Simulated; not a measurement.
Reactions of `[NH2][Ti]([NH2])([OH])[OH]`.

Program: an electronic-structure code. Geometries: PBE0-D4/def2-TZVP. ΔE: electronic, gas phase. CCSD(T)/CBS adds triple-zeta CCSD(T) − MP2 to the extrapolated MP2 energy (def2 sets, frozen cores). This one scheme is used for every species. DFT in def2-TZVPP. For Ti outer-core shells are correlated without core-valence functions, which leaves a few kJ/mol of doubt a bond. Scalar relativity is left out up to krypton. One conformer a species, not always the lowest.

```json
{"reaction": "`[NH2][Ti]([NH2])([OH])[OH]` + `CBF` → `[NH2][Ti]([OH])([OH])[F]` + `CBN`", "ωB97M-V (eV)": "-1.04", "CCSD(T)/CBS(def2) (eV)": "-0.94"}
{"reaction": "`[NH2][Ti]([NH2])([OH])[OH]` + `B[SiH](O)F` → `[NH2][Ti]([OH])([OH])[OH]` + `B[SiH](N)F`", "ωB97M-V (eV)": "-0.24", "CCSD(T)/CBS(def2) (eV)": "-0.19"}
{"reaction": "`[NH2][Ti]([NH2])([OH])[OH]` + `NB(Cl)O[SiH3]` → `[NH2][Ti]([OH])([OH])[Cl]` + `NB(N)O[SiH3]`", "ωB97M-V (eV)": "-1.00", "CCSD(T)/CBS(def2) (eV)": "-0.98"}
{"reaction": "`[NH2][Ti]([NH2])([OH])[OH]` + `N=C(O)Cl` → `[NH2][Ti]([OH])([OH])[Cl]` + `N=C(N)O`", "ωB97M-V (eV)": "-1.38", "CCSD(T)/CBS(def2) (eV)": "-1.33"}
```

Largest T1 diagnostic: 0.024, for `[NH2][Ti]([OH])([OH])[Cl]`.

Wall times of runs on species here: PBE0-D4/def2-TZVP vibrational analysis (12 runs), 48 s to 2.5 min each. They ran on 2 to 4 threads of various AMD EPYC, Arm Neoverse and Intel Xeon processors (where recorded), plus one NVIDIA H100 GPU for one of the runs. Some shared hosts and GPUs; development build.
